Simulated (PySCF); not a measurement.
Two-component Hartree-Fock for U⁵²⁺ (uranium, charge +52)

Start: [Kr] 4d4; 4d3/2 filled at m_j = -3/2, -1/2, +1/2, +3/2. Calculated with PySCF 2.14 in an even-tempered Gaussian basis (16 s from 8 bohr⁻², ratio 2.8; 14 p from 10 bohr⁻², ratio 2.8; 9 d from 10 bohr⁻², ratio 2.8; 3 f from 40 bohr⁻², ratio 3): generalised Hartree-Fock with the X2C-1e Hamiltonian and a Gaussian nucleus; one run each with spin-orbit coupling (SO) switched off, then screened by Boettger's factors.

| spinor shell | electrons | ε, spin-free (eV) | ε, screened SO (eV) | weight of nominal j (screened SO) | rms radius, screened SO (bohr) |
| --- | --- | --- | --- | --- | --- |
| 1s1/2 | 2 | -119058.8 | -118973.9 | 1.000 | 0.0153 |
| 2s1/2 | 2 | -24650.3 | -24620.1 | 1.000 | 0.0619 |
| 2p1/2 | 2 | -20998.8 | -23823.4 | 1.000 | 0.0518 |
| 2p3/2 | 4 | -20998.8 | -19984.6 | 1.000 | 0.0613 |
| 3s1/2 | 2 | -8256.5 | -8244.3 | 1.000 | 0.156 |
| 3p1/2 | 2 | -7219.1 | -7889.0 | 1.000 | 0.148 |
| 3d3/2 | 4 | -6314.7 | -6426.1 | 1.000 | 0.144 |
| 3d5/2 | 6 | -6314.7 | -6228.8 | 1.000 | 0.149 |
| 4s1/2 | 2 | -3762.0 | -3757.0 | 1.000 | 0.327 |
| 4p1/2 | 2 | -3382.0 | -3614.9 | 1.000 | 0.320 |
| 4p3/2 | 4 | -3382.0 | -3291.6 | 1.000 | 0.353 |
| 4d3/2 | 4 | -3048.7 | -3076.4 | 1.000 | 0.332 |

Q: Where does 3p3/2 lie, and what is the 3p spin-orbit splitting (screened SO)?

A: At -6966.8 eV, 922.20 eV above 3p1/2.

```
   quantity     spin-free   screened SO
E (hartree)  -25956.57768  -26046.20489
        M_J             0             0
       ⟨J²⟩         4.001         0.000
       ⟨L²⟩         6.000         2.624
       ⟨S²⟩         6.000         2.624
```

Breit and QED terms are absent; they matter most for the inner s and p1/2 levels.

Densities and radii are taken from the X2C orbitals without a picture-change correction, which distorts them close to the nucleus.

Without spin-orbit coupling the j labels of p, d and f shells carry no meaning; the spin-free column gives the mean over the occupied spinors of each nl shell, and its ⟨J²⟩ belongs to a mixture of degenerate components.

Run times: of two timed runs behind this, the shorter took 8.9 s of wall time and the longer 22 s, on one thread of Arm Neoverse N1. The hosts were shared with other jobs. Work shared with other runs, such as the integrals, isn't counted.
